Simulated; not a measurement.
Rg I, 111 electrons, occupied as [Rn] 5f14 6d10 7s1 (a chosen configuration; the ground configuration is not known). All-electron calculation, scalar-relativistic Kohn-Sham, r2SCAN, spin-polarised, spherical densities, finite nucleus; open shells are filled with parallel spins first (spin-orbit coupling, left out, can overturn this in heavy ions); meta-GGA in the generalised Kohn-Sham scheme; Fermi nuclear charge, rms radius 6.05 fm (estimated from 0.836 A^(1/3) + 0.57 fm). Program: a radial shooting solver on a logarithmic mesh with Libxc functionals.

Normalised radial functions P(r) = r R(r), r in bohr:

r            5f up  5f down
0.000616    0.0000   0.0000
0.0008416   0.0000   0.0000
0.00115     0.0000   0.0000
0.001571    0.0000   0.0000
0.002146    0.0000   0.0000
0.002932    0.0000   0.0000
0.004005    0.0000   0.0000
0.005471    0.0001   0.0001
0.007475    0.0002   0.0002
0.01021     0.0006   0.0006
0.01395     0.0018   0.0018
0.01906     0.0051   0.0051
0.02604     0.0143   0.0143
0.03557     0.0377   0.0377
0.0486      0.0920   0.0920
0.06639     0.2026   0.2026
0.0907      0.3885   0.3885
0.1239      0.6166   0.6166
0.1693      0.7454   0.7454
0.2313      0.5479   0.5479
0.3159     -0.0811  -0.0811
0.4316     -0.8721  -0.8721
0.5897     -1.2985  -1.2985
0.8056     -1.1342  -1.1341
1.101      -0.6685  -0.6687
1.503      -0.2735  -0.2737
2.054      -0.0764  -0.0760
2.806      -0.0139  -0.0133
3.834      -0.0014  -0.0013
5.237      -0.0001  -0.0001
7.155      0.0000  0.0000

5f up: eigenvalue -63.988 eV, 1 radial node at r = 0.306 bohr, <r> = 0.730 bohr, 90 % of the charge inside 1.10 bohr. 5f down: eigenvalue -63.950 eV, 1 radial node at r = 0.306 bohr, <r> = 0.730 bohr, 90 % of the charge inside 1.10 bohr.

Run time: the run behind this needed 0.44 s (wall time) on one thread (processor not recorded).
